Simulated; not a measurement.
Species: Cm7+. Configuration: [Hg] 5f5 6p4 (the NIST ground configuration). All-electron calculation, Dirac Kohn-Sham, BLYP, spin-unpolarised, spherical densities, finite nucleus; open shells fill j = l - 1/2 first; Fermi nuclear charge, rms radius 5.8153 fm. Program: a radial shooting solver on a logarithmic mesh with Libxc functionals.

Normalised radial functions P(r) = r R(r) (large component), r in bohr:

```
   r/bohr * 5p3/2, o 5d5/2, + 6p3/2 (the largest magnitude, 1.4, reaches the edge; | marks zero, & curves that meet)
  0.00108                             &
 0.001663                             &
 0.002562                             &
 0.003977                             &*
 0.006127                             o+*
 0.009513                             o+ *
  0.01465                             |o+  *
  0.02257                             | o+    *
  0.03505                             |   &   *
  0.05398                             |+*     o
  0.08315                     *   +   |         o
   0.1291                    *    +   |   o
   0.1989                   o         |   +   *
   0.3088                 o           |    +        *
   0.4756              *      +       |         o
   0.7326  *                    +     |                        o
    1.138                  *          |             +o
    1.752                            *|  o             +
    2.699                             &    +
    4.191                             &
```

5p3/2: eigenvalue -318.89 eV, 3 radial nodes at r = 0.0593, 0.167, 0.392 bohr, <r> = 0.712 bohr, 90 % of the charge inside 1.01 bohr. 5d5/2: eigenvalue -205.21 eV, 2 radial nodes at r = 0.150, 0.404 bohr, <r> = 0.809 bohr, 90 % of the charge inside 1.17 bohr. 6p3/2: eigenvalue -101.25 eV, 4 radial nodes at r = 0.0590, 0.165, 0.376, 0.835 bohr, <r> = 1.56 bohr, 90 % of the charge inside 2.19 bohr.

The calculation behind this needed 0.24 s on one thread (processor not recorded).
